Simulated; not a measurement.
One group Y is varied and pulled off as a radical: adamantane-like cage (HSn)3(YSn)O6. Isolated molecules, 0 K electronic values unless said otherwise. Each species was relaxed from one start; no search for lower structures was made at this level. In the def2 sets, heavy atoms carry core potentials. Strings in code marks are SMILES.

Level of theory: the program with B3LYP-D3(BJ)/def2-SVP. All candidates: neutral, multiplicity 1. B3LYP has the VWN-RPA correlation part, as in Gaussian.

The HOMO comes out as -7.57 eV. The dipole moment comes out as 2.12 D and the HOMO–LUMO gap comes out as 5.63 eV.

### Question
Identify which member has these values.
(A) adamantane-like cage (HSn)3(trifluoromethylSn)O6
(B) adamantane-like cage (HSn)3(methylSn)O6
(C) adamantane-like cage (HSn)3(phenylSn)O6
(D) adamantane-like cage (HSn)3(isopropylSn)O6

### Answer
D, adamantane-like cage (HSn)3(isopropylSn)O6. The others give adamantane-like cage (HSn)3(phenylSn)O6: -7.45 eV, 2.00 D, 5.46 eV; adamantane-like cage (HSn)3(trifluoromethylSn)O6: -8.06 eV, 2.04 D, 5.60 eV; adamantane-like cage (HSn)3(methylSn)O6: -7.70 eV, 1.48 D, 5.72 eV
